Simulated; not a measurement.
A set of 12 reactions (group exchange), with CCSD(T)/CBS values in kJ/mol:

```json
{"reaction": "`C/C(N)=C\\[SiH3]` + `[CH3][Cd][F]` → `C[CH2][Cd][F]` + `N/C=C/[SiH3]`", "ΔE": "28.3"}
{"reaction": "`C[BH][GaH2]` + `OBCl` → `O[B](Cl)[GaH2]` + `BC`", "ΔE": "0.9"}
{"reaction": "`C[CH2][In]([OH])[OH]` + `FBS` → `CCB(F)S` + `[OH][InH][OH]`", "ΔE": "-24.4"}
{"reaction": "`[SiH3][CH2][GeH2][PH2]` + `CC(=N)S` → `[PH2][GeH2][SH]` + `CC(=N)C[SiH3]`", "ΔE": "-49.1"}
{"reaction": "`CSSS` + `[CH2]1[SiH2][GeH2]1` → `C[SiH]1[CH2][GeH2]1` + `SSS`", "ΔE": "-37.3"}
{"reaction": "`N[SiH](F)[SiH2]O` + `C=C(O)OC` → `CO[SiH](N)F` + `C=C(O)[SiH2]O`", "ΔE": "-161.5"}
{"reaction": "`CB(C=S)CCl` + `CF` → `CB(F)CCl` + `CC=S`", "ΔE": "-200.7"}
{"reaction": "`[MgH][O][SiH3]` + `CC(=N)CCl` → `N=C([SiH3])CCl` + `C[O][MgH]`", "ΔE": "216.5"}
{"reaction": "`[SiH3][SiH]1C=CS1` + CH₄ → `C[SiH]1C=CS1` + SiH₄", "ΔE": "3.5"}
{"reaction": "`B/C=C/O[SiH3]` + `SC1CO1` → `[SiH3]C1(S)CO1` + `B/C=C/O`", "ΔE": "80.2"}
{"reaction": "`OC(F)(Br)[TeH]` + `ClCI` → `[TeH]CI` + `OC(F)(Cl)Br`", "ΔE": "-22.2"}
{"reaction": "`F[SiH](S)I` + BH₃ → `B[SiH](F)I` + H₂S", "ΔE": "67.9"}
```

Isolated molecules relaxed with PBE0-D4/def2-TZVP; ΔE leaves out vibrations. CBS: MP2 limit from def2 TZ/QZ plus the TZ coupled-cluster correction, frozen cores. This one scheme is used for every species. Double bonds are as drawn, so ΔE can hold a change between cis and trans. DFT in def2-TZVPP. B3LYP here is the variant with VWN-RPA as its local correlation; programs differ in this. Elements past krypton have def2 core potentials. For Br, Cd, Ga, Ge, I, In, Mg, Te outer-core shells are correlated without core-valence functions, which leaves a few kJ/mol of doubt a bond. Scalar relativity is left out up to krypton. Each species was taken in one conformer, which may not be the lowest. Close contacts that the SMILES don't draw, and that count in the energies: I···B 2.62 Å in `B[SiH](F)I`.

(1) Give the mean, mean absolute and largest difference (level minus CCSD(T)/CBS, kJ/mol) for: r2SCAN-D4, PBE0-D4, B3LYP-D4, B2PLYP, PBE, PBE0, B3LYP, MP2/def2-TZVPP, SCS-MP2/def2-TZVPP, CCSD(T)/def2-TZVPP, HF/def2-QZVPP, SCS-MP2/def2-QZVPP, MP2/CBS(def2), CCSD/CBS(def2). (An estimate is asked.)

The largest T1 diagnostic in the set is 0.017, for `[OH][InH][OH]` (customary mark 0.02).

CCSD(T)/CBS is a level of theory with its own doubt, and the functionals carry their triple-zeta basis error, so these figures describe this set and don't rank the functionals.

## Answers

(1) The program gave:
| level | mean | mean absolute | largest |
| --- | --- | --- | --- |
| r2SCAN-D4 | -0.3 | 4.8 | 16.2 |
| PBE0-D4 | -0.5 | 7.3 | 26.5 |
| B3LYP-D4 | 0.3 | 4.1 | -10.2 |
| B2PLYP | -0.3 | 2.5 | 6.0 |
| PBE | -0.6 | 11.2 | 35.6 |
| PBE0 | -1.0 | 7.0 | 26.5 |
| B3LYP | -0.5 | 4.5 | 10.2 |
| MP2/def2-TZVPP | -0.4 | 3.0 | 6.0 |
| SCS-MP2/def2-TZVPP | 0.1 | 3.9 | 9.4 |
| CCSD(T)/def2-TZVPP | -0.7 | 1.3 | -3.3 |
| HF/def2-QZVPP | 0.4 | 13.4 | 38.6 |
| SCS-MP2/def2-QZVPP | 0.4 | 4.3 | 11.5 |
| MP2/CBS(def2) | 0.3 | 3.5 | -8.0 |
| CCSD/CBS(def2) | -0.2 | 2.5 | 5.8 |

Wall-clock times of runs on species here (3 to 14 atoms): PBE0-D4/def2-TZVPP single point (48 runs), 0.25 to 5.5 s each on 2 to 4 threads; B3LYP-D4/def2-TZVPP single point (48 runs), 0.25 to 8.5 s each on 2 to 4 threads; CCSD(T)/def2-QZVPP single point (11 runs), 4.6 s to 4.8 min each on 2 threads, plus one NVIDIA H100 GPU for 4 of the runs; MP2/def2-QZVPP single point (37 runs), 4.9 to 54 s each on 2 to 4 threads; CCSD(T)/def2-TZVPP single point (48 runs), 0.3 s to 7.2 min each on 2 to 4 threads, plus one NVIDIA H100 GPU for 2 of the runs; PBE0-D4/def2-TZVP vibrational analysis (39 runs), 1.7 s to 4.8 min each on 2 to 4 threads. They ran on various AMD EPYC, Arm Neoverse and Intel Xeon processors (where recorded). Some hosts and some GPUs were shared, and the program was a development build.
